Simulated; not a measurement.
Stepwise reaction of `[CH3][Ge]([OH])([OH])[Cl]` with hydrogen, as a gas-phase model of exchange steps in deposition or etching. ΔE in kJ/mol; ΔG adds harmonic PBE0-D4 terms to CCSD(T)/CBS, at 1 bar.

Calculated with an electronic-structure code (gas phase, PBE0-D4/def2-TZVP geometries, no zero-point term in ΔE). CBS: MP2 limit from def2 TZ/QZ plus the TZ coupled-cluster correction, frozen cores. This one scheme is used for every species. DFT in def2-TZVPP. B3LYP here is the variant with VWN-RPA as its local correlation; programs differ in this. For Ge outer-core shells are correlated without core-valence functions, which leaves a few kJ/mol of doubt a bond. Scalar relativity is left out up to krypton. One conformer a species, not always the lowest.

| step | reaction | PBE-D4 | B3LYP-D4 | ωB97M-V | CCSD(T)/CBS | ΔG(400 K) |
| --- | --- | --- | --- | --- | --- | --- |
| 2 | `[CH3][GeH]([OH])[Cl]` + H₂ → `[CH3][GeH2][Cl]` + H₂O | 19.8 | 21.5 | 20.6 | 18.4 | 19.7 |

Task: Give the row of step 1, `[CH3][Ge]([OH])([OH])[Cl]` + H₂ → `[CH3][GeH]([OH])[Cl]` + H₂O. (Estimate.)

Result: Computed: 
| step | reaction | PBE-D4 | B3LYP-D4 | ωB97M-V | CCSD(T)/CBS | ΔG(400 K) |
| --- | --- | --- | --- | --- | --- | --- |
| 1 | `[CH3][Ge]([OH])([OH])[Cl]` + H₂ → `[CH3][GeH]([OH])[Cl]` + H₂O | 30.9 | 33.1 | 32.7 | 30.9 | 32.5 |

Task: By hand: ΔE of the 2 steps together at CCSD(T)/CBS.

Result: (30.9) + (18.4) = 49.3 kJ/mol, or 24.6 kJ/mol a step.

In ΔE each step is lower than the one before. All are uphill at CCSD(T)/CBS. ΔG lies between 19.7 and 32.5 kJ/mol a step. PBE-D4 differs from CCSD(T)/CBS by 0.0 to 1.4 kJ/mol a step. Isolated molecules leave out the surface, adducts and barriers. Largest T1 diagnostic: 0.011.

Wall-clock times of runs on species here (2 to 10 atoms): PBE-D4/def2-TZVPP single point (5 runs), 0.1 to 2.9 s each; PBE0-D4/def2-TZVPP single point (5 runs), 0.05 to 5.5 s each; B97M-V/def2-TZVPP single point (5 runs), 0.15 to 11 s each; wB97M-V/def2-TZVPP single point (5 runs), 0.15 to 15 s each; CCSD(T)/def2-TZVPP single point (5 runs), 0.1 s to 5.1 min each; PBE0-D4/def2-TZVP vibrational analysis (5 runs), 0.15 s to 3.1 min each. They ran on 2 to 4 threads of Arm Neoverse V2 (where recorded). Some hosts were shared, and the program was a development build.
